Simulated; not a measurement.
Cr(NMe3)2Cl3 (C₆H₁₈Cl₃CrN₂), 30 atoms. Hardware: 2 threads of AMD EPYC 7R13 on a shared host and a share (18 GiB) of an NVIDIA H100 80GB HBM3.

The 6-31G sets use Cartesian d functions. Correlated methods freeze 28 core orbitals; core or outer-core shells of Cr are correlated, in sets that lack core-valence functions. Single mean-field runs in def2-TZVP are fitted with def2-universal-jkfit.

Problem. How many basis functions does each of these runs have, and roughly what does it cost? HSE06-D4/def2-TZVP, charge 0 doublet, energy, from earlier orbitals; MP2/def2-TZVP, charge 0 quartet, energy, from earlier orbitals; B3LYP-D4/6-31G, charge 0 quartet, energy; LC-ωPBE (ω = 0.30 bohr⁻¹)/def2-SVP, charge -1 quintet at the geometry of the charge 0 quartet, energy, from earlier orbitals; def2-SVP, charge 0 quartet, CASSCF(3,5) and NEVPT2 averaged over 10 quartets and 12 doublets; LC-ωPBE (ω = 0.10 bohr⁻¹)/def2-SVP, charge 1 triplet at the geometry of the charge 0 quartet, energy, from earlier orbitals; LC-ωPBE (ω = 0.15 bohr⁻¹)/def2-SVP, charge 1 triplet at the geometry of the charge 0 quartet, energy, from earlier orbitals; CAM-B3LYP-D4/def2-TZVP, charge 0 quartet, energy, from earlier orbitals; PBE-QIDH/def2-TZVP, charge 0 doublet, energy, from earlier orbitals; PBE-D4/def2-TZVP, charge 1 triplet at the geometry of the charge 0 quartet, energy, from earlier orbitals; r2SCAN-D4/def2-TZVP, charge 1 quintet at the geometry of the charge 0 quartet, energy, from earlier orbitals; LC-ωPBE (ω = 0.20 bohr⁻¹)/def2-SVP, charge 1 triplet at the geometry of the charge 0 quartet, energy, from earlier orbitals.

Solution. Other jobs shared the machine, so times can vary by a factor of up to 3.

| run | functions | fitting or Cholesky vectors | wall time | peak host memory (GiB) |
| --- | --- | --- | --- | --- |
| B3LYP-D4/6-31G, charge 0 quartet, energy | 176 | 2303 | 3.4 s | 0.94 |
| PBE-D4/def2-TZVP, charge 1 triplet at the geometry of the charge 0 quartet, energy, from earlier orbitals | 512 | 1576 | 3.5 s | 1.1 |
| LC-ωPBE (ω = 0.30 bohr⁻¹)/def2-SVP, charge -1 quintet at the geometry of the charge 0 quartet, energy, from earlier orbitals | 287 | 3318 | 4.2 s | 1 |
| MP2/def2-TZVP, charge 0 quartet, energy, from earlier orbitals | 512 | 3539 | 4.7 s | 1.1 |
| LC-ωPBE (ω = 0.10 bohr⁻¹)/def2-SVP, charge 1 triplet at the geometry of the charge 0 quartet, energy, from earlier orbitals | 287 | 3318 | 6 s | 1.2 |
| r2SCAN-D4/def2-TZVP, charge 1 quintet at the geometry of the charge 0 quartet, energy, from earlier orbitals | 512 | 1576 | 8 s | 1.3 |
| CAM-B3LYP-D4/def2-TZVP, charge 0 quartet, energy, from earlier orbitals | 512 | 1576 | 8.5 s | 1.1 |
| LC-ωPBE (ω = 0.20 bohr⁻¹)/def2-SVP, charge 1 triplet at the geometry of the charge 0 quartet, energy, from earlier orbitals | 287 | 3318 | 9 s | 1.1 |
| LC-ωPBE (ω = 0.15 bohr⁻¹)/def2-SVP, charge 1 triplet at the geometry of the charge 0 quartet, energy, from earlier orbitals | 287 | 3318 | 9 s | 1.1 |
| HSE06-D4/def2-TZVP, charge 0 doublet, energy, from earlier orbitals | 512 | 1576 | 11 s | 1.2 |
| PBE-QIDH/def2-TZVP, charge 0 doublet, energy, from earlier orbitals | 512 | 1576 | 13 s | 2.4 |
| def2-SVP, charge 0 quartet, CASSCF(3,5) and NEVPT2 averaged over 10 quartets and 12 doublets | 287 | 5805 | 4.5 min | 2.5 |
